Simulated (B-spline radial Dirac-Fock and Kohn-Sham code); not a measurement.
## Auger decay of the 4d3/2 hole in Es²⁺

System: the Es²⁺ ion, configuration [Rn] 5f11.

Method: one-electron (LDA, Dirac) transition rates at Dirac-Fock energies. Computed with a B-spline atomic structure program. Kinetic energies are configuration averages from the vacuum level; the two-hole energies are estimated from single-hole states.

| transition | kinetic energy (eV) | width (meV) | share (%) |
| --- | --- | --- | --- |
| N4-N6O2 | – | 770 | 12.6 |
| N4-N6O3 | – | 871 | 14.2 |
| N4-N6O4 | – | 869 | 14.2 |
| N4-N6O5 | – | 902 | 14.7 |
| N4-N7O4 | – | 918 | 15.0 |
| N4-N6P1 | – | 164 | 2.7 |
| N4-N6P2 | – | 125 | 2.0 |
| N4-N6P3 | – | 116 | 1.9 |
| N4-O3O4 | 578.5 | 122 | 2.0 |
| N4-O4O5 | 713.0 | 157 | 2.6 |

A dash stands for an energy that rests on an unreliable hole state.

Coster-Kronig rates are the weakest part of this model and often come out 1.5 to 2.5 times too large. The listed channels hold 82 % of the non-radiative rate. Summed by principal shells, of 6.13 eV in all: NNO 78.7 %, NOO 13.1 %, NNP 7.3 %, NOP 0.9 %.
